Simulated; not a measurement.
Reactions of H3O2PSe, SMILES `OP(O)[SeH]`.

Calculated with an electronic-structure code (gas phase, PBE0-D4/def2-TZVP geometries, no zero-point term in ΔE). CCSD(T)/CBS is the MP2 limit (def2-TZVPP, def2-QZVPP) plus CCSD(T) − MP2 in def2-TZVPP, frozen cores. This one scheme is used for every species, atoms too. Functionals use def2-TZVPP. No spin–orbit coupling; open shells (•) take unrestricted orbitals. Spin–orbit coupling would lower the free atoms: a little for O; clearly for Se. Elements past krypton have def2 core potentials. For Ge, Se, Sn outer-core shells are correlated without core-valence functions, so the limit isn't a true one: a few kJ/mol of doubt a bond, and 10 to 20 or more in all where bonds break to atoms. Scalar relativity is left out up to krypton. One conformer a species, not always the lowest.

```
                                                              reaction  PBE0-D4 (kJ/mol)  CCSD(T)/CBS(def2) (kJ/mol)
      `OP(O)[SeH]` + `[Cl][SnH2][Cl]` → `[Cl][SnH]([Cl])[SeH]` + `OPO`               -46                         -56
                          `OP(O)[SeH]` + GeH₄ → `O[P](O)[GeH3]` + H₂Se                26                          26
                 `OP(O)[SeH]` + `FB[SiH3]` → `FB([SiH3])[SeH]` + `OPO`               -52                         -55
`OP(O)[SeH]` + `[CH2]1[AlH][SiH2]1` → `[SeH][SiH]1[CH2][AlH]1` + `OPO`               -39                         -44
                            `OP(O)[SeH]` + H₂Se → `[SeH][SeH]` + `OPO`                30                          29
                           `OP(O)[SeH]` + `FCS` → `FC(S)[SeH]` + `OPO`                88                          80
                                  `OP(O)[SeH]` + NH₃ → `NP(O)O` + H₂Se                 2                          -3
                                 `OP(O)[SeH]` → 3 H• + 2 O• + P• + Se•              2239                        2271
                             `OP(O)[SeH]` + `COC` → `COC[SeH]` + `OPO`                68                          62
                                      `OP(O)[SeH]` + H₂ → `OPO` + H₂Se                14                           9
```

Largest T1 diagnostic: 0.014, for `FB[SiH3]`.

Wall times of runs on species here (2 to 10 atoms): PBE0-D4/def2-TZVPP single point (19 runs), 0.05 to 7 s each on 2 to 4 threads; CCSD(T)/def2-QZVPP single point (4 runs), 0.15 to 33 s each on 2 threads; MP2/def2-QZVPP single point (15 runs), 6 to 51 s each on 2 to 4 threads; PBE0-D4/def2-TZVP relaxation (19 runs), 0.15 s to 1.8 min each on 2 to 4 threads; CCSD(T)/def2-TZVPP single point (19 runs), 0.1 s to 2.9 min each on 2 to 4 threads; PBE0-D4/def2-TZVP vibrational analysis (16 runs), 0.15 s to 4.3 min each on 2 to 4 threads. They ran on various AMD EPYC, Arm Neoverse and Intel Xeon processors (where recorded). Some hosts were shared, so the times are rough. The program was a development build.
